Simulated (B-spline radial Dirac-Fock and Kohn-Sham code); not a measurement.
Method: relativistic Hartree-Fock (Dirac-Fock) wave functions, averaged over the configuration. Computed with a radial B-spline solver.

**Question.** This computed X-ray form factor belongs to an atom or ion in its tabulated ground configuration. Which?

```
sin θ/λ (Å⁻¹)       f₀
         0.05  107.542
          0.4   74.602
          0.6   60.569
          0.9   46.578
          1.1   40.361
          1.4   33.573
          1.8   26.738
            2   23.868
          3.5   13.012
```

**Answer.** Mt, with 109 electrons in [Rn] 5f14 6d7 7s2. f₀ tends to the number of electrons as s goes to zero, which the first rows give only roughly, and the rate of fall reflects the nuclear charge, 109.
